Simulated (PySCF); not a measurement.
## Nuclear quadrupole coupling in `[O-]c1ccc2ccccc2c1`

Species: C10H7O (charge -1).
Atom-mapped SMILES: `[O-:1][c:2]1[cH:3][cH:4][c:5]2[cH:6][cH:7][cH:8][cH:9][c:10]2[cH:11]1` (hydrogens: H12 on C3; H13 on C4; H14 on C6; H15 on C7; H16 on C8; H17 on C9; H18 on C11)

Field gradients from the PBE0/pcSseg-1 density (PySCF, non-relativistic), principal values in atomic units, ordered |Vxx| ≤ |Vyy| ≤ |Vzz|:

| atom | Vxx | Vyy | Vzz |
| --- | --- | --- | --- |
| O1 | 0.4159 | 1.1516 | -1.5675 |

**Question.** Find the asymmetry η = (Vxx − Vyy)/Vzz and the couplings χ = eQV/h (234.96 MHz × Q in barn × V in au), with Q(17O) = −0.0256 b.

**Answer.** 
```
atom       environment  nucleus     η  χzz (MHz)  χxx (MHz)  χyy (MHz)
  O1  aryloxide oxygen      17O  0.47       9.43      -2.50      -6.93
```

**Question.** What is Vzz at O1 in SI units (1 au = 9.71736 × 10²¹ V/m²)?

**Answer.** -1.5675 au = -15.232 × 10²¹ V/m².

**Question.** And the gradient at the other heavy atoms, for which no coupling is worked out here?

**Answer.** 
```
atom                     environment  Vzz (au)     η
  C2  aromatic carbon bearing oxygen     0.404  0.22
  C3              aromatic CH carbon     0.273  0.53
  C4              aromatic CH carbon     0.272  0.67
  C5     ring-fusion aromatic carbon     0.213  0.05
  C6              aromatic CH carbon     0.292  0.51
  C7              aromatic CH carbon     0.159  0.75
  C8              aromatic CH carbon     0.268  0.54
  C9              aromatic CH carbon     0.231  0.54
 C10     ring-fusion aromatic carbon     0.347  0.30
 C11              aromatic CH carbon    -0.100  0.64
```

Were the hydrogens deuterons (Q(2H) = 0.00286 b), χzz would run from 215 kHz (H13) to 222 kHz (H15 and H18).

Isolated species at its GFN2-xTB geometry, gas phase. The pcSseg-1 basis has no diffuse functions, a weakness for an anion. GFN2-xTB bond lengths can be off by several hundredths of an ångström, more for odd bonds, and the gradients follow them. A larger basis could move these couplings by a tenth or more.

The PBE0/pcSseg-1 NMR shielding run behind this (18 atoms in its input) needed 67 s of wall time on one thread (processor not recorded).
